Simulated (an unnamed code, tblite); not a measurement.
Forces on Ag(IH)I (C3H4AgIN2) at its PBE-D4/def2-SVP geometry. Total charge 0; singlet.

In the def2 sets Ag, I take a core potential; there is no spin–orbit coupling. The xTB rows come from tblite.

GFN1-xTB (tblite), largest force 1.64 eV/Å:

```xyz
11
positions Å, forces eV/Å
Ag   -1.306   -1.127   -2.013   -0.338   -0.292   -0.521
C    -0.287   -0.248   -0.441    0.809    0.705    1.241
C     1.383    0.446    0.966   -0.601    0.132    0.076
C     0.198    0.918    1.470    0.421   -0.283   -0.355
I    -2.585   -2.229   -3.982    0.124    0.107    0.191
N     1.053   -0.251   -0.187   -0.116   -0.081   -0.134
N    -0.786    0.481    0.597   -0.076   -0.092   -0.153
H     1.720   -0.725   -0.797   -0.337    0.300    0.405
H     2.409    0.551    1.330   -0.561   -0.084   -0.242
H    -0.014    1.516    2.361    0.073   -0.338   -0.511
H    -1.785    0.670    0.696    0.601   -0.073    0.004
```

GFN2-xTB (tblite), largest force 1.92 eV/Å:

```
Ag -0.319 -0.275 -0.491
C 0.949 0.826 1.455
C -0.526 0.027 -0.074
C 0.228 -0.281 -0.390
I 0.042 0.036 0.064
N -0.053 0.009 0.021
N 0.046 -0.025 -0.023
H -0.271 0.281 0.389
H -0.772 -0.097 -0.304
H 0.129 -0.458 -0.687
H 0.548 -0.044 0.039
```

PBE-D4/def2-TZVP (unnamed code), largest force 0.37 eV/Å:

```
Ag -0.021 -0.018 -0.032
C 0.035 0.039 0.046
C -0.071 0.157 0.216
C 0.265 0.014 0.078
I 0.053 0.046 0.081
N -0.010 -0.052 -0.065
N -0.067 -0.024 -0.043
H -0.199 0.133 0.172
H -0.350 -0.031 -0.118
H 0.079 -0.203 -0.300
H 0.286 -0.060 -0.036
```

Wall times with 11 atoms in the input: PBE-D4/def2-TZVP single point in the unnamed code, 2.1 s on 4 threads, on Intel Xeon 6975P-C. Each time covers all that its run computed. The hosts were shared with other jobs. The unnamed code was a development build.
